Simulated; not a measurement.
Energy profile

The step: C₂H₈AlN ([CH3][Al]([CH3])[NH2]) + H₂ → CH₆AlN ([CH3][AlH][NH2]) + CH₄; bonds formed: Al1–H6, C2–H5; bonds broken: Al1–C2, H5–H6 (atoms numbered as in the saddle structure below).

```
14
angstrom
Al -0.4426 0.0504 -0.0073
C 1.3638 -0.4853 0.9901
C -0.3045 -0.1528 -1.9354
N -1.1451 1.4779 0.7932
H 0.0855 -1.2135 0.9431
H -0.9159 -1.4938 0.6970
H 1.6131 0.5823 1.0657
H 1.5234 -0.8952 1.9905
H 2.0583 -0.9638 0.2984
H 0.0866 -1.1379 -2.2044
H -1.2782 -0.0457 -2.4221
H 0.3601 0.6017 -2.3673
H -1.8877 2.0160 0.3757
H -1.1169 1.6597 1.7829
```

Electronic energies by CCSD(T) at an estimated basis limit (MP2 extrapolated from triple and quadruple zeta, plus CCSD(T) − MP2 in triple zeta), on PBE0-D4/def2-TZVP structures; C$_{2}$H$_{10}$AlN, singlet; no counterpoise correction. Basis: def2-TZVPP and def2-QZVPP; cores frozen in the correlated methods. Extrapolation: Hartree–Fock as exp(−7.88 √X), correlation as X^−2.97.

(1) Give the profile in eV, counted from the separated reactants. (An estimate is asked for; the value comes from the calculation.)

T1 diagnostic: at most 0.011.

## Answers

(1) Computed:
| point | eV |
| --- | --- |
| separated: C$_{2}$H$_{8}$AlN (linked as [CH3][Al]([CH3])[NH2]; Al1, C2, C3, N4, H7, H8, H9, H10, H11, H12, H13, H14; singlet) + H$_{2}$ (H5, H6; singlet) | 0.000 |
| start structure | -0.037 |
| saddle | 1.455 |
| end structure | -0.325 |
| separated: CH$_{6}$AlN (linked as [CH3][AlH][NH2]; Al1, C3, N4, H6, H10, H11, H12, H13, H14; singlet) + CH$_{4}$ (C2, H5, H7, H8, H9; singlet) | -0.254 |

For scale, one of the runs: CCSD(T)/def2-TZVPP, 275 basis functions, launched by `dft run in.yaml --threads 4 --pin off --events-out ev --progress --plain --max-ram 9574MiB`. Hardware: 4 CPU threads of an Intel Xeon, shared host. Wall time 3.3 min; peak host memory 7.4 GiB.
